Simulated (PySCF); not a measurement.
A GIAO shielding run with PySCF 2.14 (density fitting, non-relativistic, gas phase) on SMILES F/C=C1/C[C@@H]1B(F)F, C4H4BF3:

```
{"job": {"kind": "nmr", "xc": "PBE", "basis": "pcSseg-2", "pop": false}, "charge": 0, "multiplicity": 1}
F      1.393371     1.563267     1.718999
C      1.628451     0.514474     0.931867
C      0.657048    -0.175693     0.370075
C      0.221716    -1.228673    -0.521018
C     -0.799443    -0.298615     0.166383
B     -1.477394     0.812285    -0.671118
F     -0.875096     1.330757    -1.727112
F     -2.671858     1.287630    -0.371166
H      2.693049     0.296352     0.810033
H      0.250672    -2.265335    -0.169370
H      0.376913    -1.104054    -1.598443
H     -1.374743    -0.734732     0.991103
```

Hardware: 1 thread of an Arm Neoverse N1, shared host.

(1) How large is the calculation?

(2) How long does it take?

(3) And these other runs on the same molecule and hardware: GIAO shielding at PBE0/pcSseg-1; spin–spin coupling at B3LYP/pcJ-1?

Answers

(1) 60 electrons, 344 basis functions and 911 auxiliary functions.

(2) 110 s of wall time, with 16 SCF cycles. Times on a shared host scatter by some tens of per cent.

(3) PBE0/pcSseg-1: 156 functions, 24 s; B3LYP/pcJ-1: 256 functions, 89 s.
